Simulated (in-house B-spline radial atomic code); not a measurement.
Ionisation energies with and without relativity, with size and susceptibility from the Dirac run. Dirac energy differences include first-order Breit, QED and recoil terms. NIST's values go from ground level to ground level; the uncertainty of those that are theory runs from under 0.1 % in few-electron ions to several per cent in heavy many-electron ones. Computed with a B-spline radial code for spherical atoms: non-relativistic Hartree-Fock and Dirac-Hartree-Fock, averages of the configuration (point nuclei without relativity, finite nuclei with it).

For ions that NIST doesn't list, the configuration is carried over from the isoelectronic series.

```tsv
ion	configuration	configuration after	ionisation non-relativistic (eV)	ionisation Dirac Breit and QED (eV)	tabulated value (eV)	tabulated kind	radius at density 0.001 (bohr)	diamagnetic susceptibility (10⁻⁶ cm³/mol)
N2+	[He] 2s2 2p1	[He] 2s2	47.17	47.16	47.4453	semi-empirical	2.674	-3.9315
Al2+	[Ne] 3s1	[He] 2s2 2p6	?	?	?	measured	?	?
Cl2+	[Ne] 3s2 3p3	[Ne] 3s2 3p2	?	?	?	semi-empirical	?	?
Cr2+	[Ar] 3d4	[Ar] 3d3	28.94	28.75	30.959	measured	3.058	-12.988
Tc2+	[Kr] 4d5	[Kr] 4d4	27.50	27.09	29.55	semi-empirical	3.514	-24.587
Cn2+	[Rn] 5f14 6d9 7s1	[Rn] 5f14 6d7 7s2	-	-	-	-	3.771	-48.589
```

Q: Fill in the row of Al2+.

A: ionisation non-relativistic (eV): 28.04; ionisation Dirac Breit and QED (eV): 28.08; tabulated value (eV): 28.44764; radius at density 0.001 (bohr): 3.395; diamagnetic susceptibility (10⁻⁶ cm³/mol): -7.3908.

Q: Fill in the row of Cl2+.

A: ionisation non-relativistic (eV): 37.29; ionisation Dirac Breit and QED (eV): 37.28; tabulated value (eV): 39.8; radius at density 0.001 (bohr): 3.298; diamagnetic susceptibility (10⁻⁶ cm³/mol): -12.344.

Run times: 23 timed runs behind this needed 0.02 to 2.2 s of wall time each (median 0.36 s), on one thread (processor not recorded).
